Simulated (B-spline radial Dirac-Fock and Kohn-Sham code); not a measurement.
**Cm³⁺: non-radiative channels of the N1 vacancy**

System: curium as Cm³⁺, configuration [Rn] 5f7.

Input of the calculation (task.json; shells as n, l, electrons):

```json
{"items": [{
  "Z": 96,
  "q": 3,
  "cfg": [[1, 0, 2], [2, 0, 2], [2, 1, 6], [3, 0, 2], [3, 1, 6], [3, 2, 10], [4, 0, 2], [4, 1, 6], [4, 2, 10], [4, 3, 14], [5, 0, 2], [5, 1, 6], [5, 2, 10], [5, 3, 7], [6, 0, 2], [6, 1, 6]],
  "A": 247,
  "rrms": 5.8153,
  "do": ["binding", "quiet", "decay"],
  "holes": ["K", "L1", "L2", "L3", "M1", "M2", "M3", "M4", "M5", "N1", "N2", "N3", "N4", "N5", "N6", "N7"]
}]}
```

Command: `python xray_run.py task.json out`

Method: independent-particle rates on relativistic LDA orbitals of the hole state (multipoles up to L = 3, Coulomb Auger matrix elements, transition energies from Dirac-Fock). Computed with a radial finite-basis atomic code. Kinetic energies are configuration averages from the vacuum level; the two-hole energies are estimated from single-hole states.

```tsv
transition	kinetic energy (eV)	width (meV)	share (%)
N1-N2O5	7.82	2140	15.5
N1-N3O1	27.95	805	5.8
N1-N3O2	103.3	999	7.3
N1-N2O6	128.6	446	3.2
N1-N2O7	130.1	490	3.6
N1-N3O3	178.3	813	5.9
N1-N3O4	292.0	693	5.0
N1-N3O5	303.5	862	6.3
N1-N5O1	370.5	468	3.4
N1-N7O1	766.8	519	3.8
```

Coster-Kronig rates are the weakest part of this model and often come out 1.5 to 2.5 times too large. Channels within a few eV of threshold rest on estimated energies and may be closed in reality. The listed channels hold 60 % of the non-radiative rate. Summed by principal shells, of 13.8 eV in all: NNO 77.8 %, NNP 10.3 %, NNN 8.2 %, NOO 3.1 %, NOP 0.6 %.
